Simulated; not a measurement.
System: SiH3Br, charge 0, singlet. SiH3Br (SMILES [SiH3]Br).
B3LYP-D3(BJ)/def2-TZVP minimum from the program:
```xyz
5

Si    -1.4774     0.0253     0.0221
Br     0.7574    -0.0130    -0.0113
H     -1.9222     1.4023    -0.2662
H     -1.9286    -0.3959     1.3623
H     -1.9729    -0.9067    -1.0090
```

Total energies in hartree. Radicals and triplets start from unrestricted determinants; spin-orbit coupling is neglected. Correlated methods leave the cores frozen (noble-gas shells, and filled d and f shells in the p block). No relativity. For partners of very few electrons the exact lower level stands in for a higher one. Spin-orbit terms, left out, reach several kcal/mol for Br and I, and more for heavier atoms.

| species | HF/def2-TZVPP | CCSD(T)/def2-TZVPP | HF/def2-QZVPP | CCSD(T)/def2-QZVPP | CCSDT(Q)/def2-TZVPP |
|---|---|---|---|---|---|
| 1: SiH3Br (SMILES [SiH3]Br) | -2863.14960 | -2863.48893 | -2863.20832 | -2863.57457 | -2863.49036 |
| 2: Si (triplet) | -288.85084 | -288.92770 | -288.85873 | -288.93839 | -288.92853 |
| 3: Br (doublet) | -2572.39810 | -2572.55635 | -2572.44770 | -2572.62201 | -2572.55702 |
| 4: H (doublet) | -0.49981 | -0.49981 | -0.49998 | -0.49998 | -0.49981 |

**Question.** Work out the atomisation energy (electronic, to ground-state atoms) in kcal/mol: take Hartree-Fock from def2-QZVPP, extrapolate the CCSD(T) correlation energy as X^-3 (X = 3, 4), and add CCSDT(Q) - CCSD(T) in def2-TZVPP. 1 hartree = 627.51 kcal/mol.

**Answer.** 
Species 1: correlation (64·(-0.36625) - 27·(-0.33933))/37 = -0.38589; step -0.00143; E1 = -2863.20832 + (-0.38589) + (-0.00143) = -2863.59564
Species 2: correlation (64·(-0.07966) - 27·(-0.07686))/37 = -0.08170; step -0.00083; E2 = -288.85873 + (-0.08170) + (-0.00083) = -288.94126
Species 3: correlation (64·(-0.17431) - 27·(-0.15825))/37 = -0.18603; step -0.00067; E3 = -2572.44770 + (-0.18603) + (-0.00067) = -2572.63440
Species 4: correlation (64·(0.00000) - 27·(0.00000))/37 = 0.00000; step +0.00000; E4 = -0.49998 + (0.00000) + (+0.00000) = -0.49998
-1·E1 +1·E2 +1·E3 +3·E4 = 0.52004 hartree = 326.3 kcal/mol.
